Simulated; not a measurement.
Results of a calculation; reference values are marked as such.
No VIII, 95 electrons, occupied as [Rn] 5f(5/2: 5, 7/2: 4) (the NIST ground configuration).

Level of theory: Dirac Kohn-Sham, relativistic LDA (MacDonald-Vosko exchange, VWN5 correlation), spin-unpolarised, spherical densities, finite nucleus; Fermi nuclear charge, rms radius 5.9 fm (estimated from 0.836 A^(1/3) + 0.57 fm) (a radial shooting solver on a logarithmic mesh with Libxc functionals).

Energy parts (eV):
part                       energy
total                  -996727.04
kinetic                1294589.74
electron-nucleus      -2634828.38
Hartree                 356004.43
exchange-correlation    -12492.84

Orbitals (lengths in bohr, moments of r in powers of bohr):
orbital  occ.  eigenvalue (eV)       <r^4>      <r>  small-component weight
1s1/2       2        -148322.8   1.132e-07  0.01169                1.61e-01
2s1/2       2        -28965.60  0.00001447  0.04811                3.89e-02
2p1/2       2        -28085.75   7.954e-06  0.03829                3.92e-02
2p3/2       4        -21715.20  0.00001821  0.04991                3.16e-02
3s1/2       2        -7633.593   0.0005129   0.1259                1.36e-02
3p1/2       2        -7220.712   0.0004243   0.1174                1.36e-02
3p3/2       4        -5711.373   0.0007729   0.1381                1.13e-02
3d3/2       4        -5065.126   0.0004744   0.1183                1.12e-02
3d5/2       6        -4777.629   0.0005587   0.1242                1.07e-02
4s1/2       2        -2137.460    0.009894   0.2711                5.13e-03
4p1/2       2        -1943.167    0.009768   0.2675                5.04e-03
4p3/2       4        -1528.930     0.01658   0.3068                4.16e-03
4d3/2       4        -1223.013     0.01632   0.2996                3.95e-03
4d5/2       6        -1149.841     0.01873   0.3107                3.75e-03
4f5/2       6        -744.6810     0.01687   0.2921                3.42e-03
4f7/2       8        -723.9970     0.01800   0.2974                3.34e-03
5s1/2       2        -581.5765      0.1554   0.5463                1.83e-03
5p1/2       2        -499.6324      0.1764   0.5605                1.73e-03
5p3/2       4        -388.7282      0.3005   0.6407                1.39e-03
5d3/2       4        -268.2146      0.4345   0.6917                1.18e-03
5d5/2       6        -251.4920      0.5034   0.7176                1.11e-03
6s1/2       2        -164.0350       2.882    1.138                5.12e-04
6p1/2       2        -136.5863       3.927    1.224                4.42e-04
5f5/2       5        -114.3052       1.468   0.8936                7.13e-04
6p3/2       4        -113.9508       6.771    1.407                3.41e-04
5f7/2       4        -111.3237       1.593   0.9118                6.87e-04

The highest occupied level is 5f7/2 at -111.32 eV. Summed over all electrons, <r^2> = 36.06 bohr^2, which gives a Langevin (diamagnetic) susceptibility term of -28.6 x 10^-6 cm^3/mol. For comparison, the ionisation energy in NIST's Atomic Spectra Database is 119 eV (theoretical). In exact Kohn-Sham theory the highest level is minus the ionisation energy, but local and semilocal functionals leave it too shallow, through self-interaction and a potential that decays too fast; potentials with the right tail come closer. The electron density at the nucleus is 1.42e+07 e/bohr^3. The density falls to 0.001 e/bohr^3 at r = 2.81 bohr.

Beside tabulated values, note that spin-unpolarised runs miss the spin-polarisation part of the exchange energy of open shells.

Time and hardware: the calculation behind this took 0.14 s on one thread (processor not recorded).
